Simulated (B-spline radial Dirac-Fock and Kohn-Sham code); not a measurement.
## Electron momentum distribution of Rn⁷¹⁺: Compton profiles

System: Rn⁷¹⁺, 1s2 2s2 2p6 3s2 3p3.

Input of the calculation (task.json; shells as n, l, electrons):

```json
{"items": [{
  "Z": 86,
  "q": 71,
  "cfg": [[1, 0, 2], [2, 0, 2], [2, 1, 6], [3, 0, 2], [3, 1, 3]],
  "A": 222,
  "rrms": 5.6915,
  "do": ["scatter"],
  "s": [0.0, 0.05, 0.1, 0.15, 0.2, 0.25, 0.3, 0.35, 0.4, 0.45, 0.5, 0.6, 0.7, 0.8, 0.9, 1.0, 1.1, 1.2, 1.4, 1.6, 1.8, 2.0, 2.5, 3.0, 3.5, 4.0, 5.0, 6.0],
  "pz": [0, 0.1, 0.2, 0.3, 0.4, 0.5, 0.6, 0.8, 1.0, 1.2, 1.4, 1.6, 1.8, 2.0, 2.5, 3.0, 4.0, 5.0, 7.0, 10.0, 15.0, 20.0, 30.0, 40.0, 60.0, 100.0],
  "hv_scatter": [2000, 17479.3, 30000, 50000, 100000, 200000, 500000, 1000000]
}]}
```

Command: `python xray_run.py task.json out`

The computed values come from a radial atomic solver: the impulse approximation on Dirac-Fock orbitals of the configuration average with a finite nucleus. pz is in atomic units of momentum; subshell profiles are per electron, for a selection of subshells; open shells are spread over both j values by their weights.

| pz | J total | J 3s1/2 | J 3p1/2 | J 3p3/2 |
| --- | --- | --- | --- | --- |
| 4 | 0.3574 | 0.0441 | 0.0336 | 0.0360 |
| 5 | 0.3411 | 0.0380 | 0.0329 | 0.0351 |
| 7 | 0.3030 | 0.0258 | 0.0306 | 0.0318 |
| 10 | 0.2434 | 0.0124 | 0.0241 | 0.0236 |
| 15 | 0.1672 | 0.00547 | 0.0113 | 0.00944 |
| 20 | 0.1228 | 0.00519 | 0.00390 | 0.00312 |
| 30 | 0.07066 | 0.00218 | 0.00155 | 0.00197 |
| 40 | 0.04010 | 0.000462 | 0.00135 | 0.00138 |
| 60 | 0.01501 | 0.000179 | 0.000475 | 0.000329 |
| 100 | 0.003630 | 8.38e-05 | 5.24e-05 | 2.10e-05 |

Question: What is the peak value J(0), and which subshell contributes most to it?

Answer: J(0) = 0.3896. The 3s1/2 subshell gives the largest part, 30 %.

Mean momentum ⟨p⟩ by subshell (a.u.): 1s1/2 98.3, 2s1/2 35.6, 2p1/2 46.2, 2p3/2 38.7, 3s1/2 19.5, 3p1/2 23.0, 3p3/2 20.9.
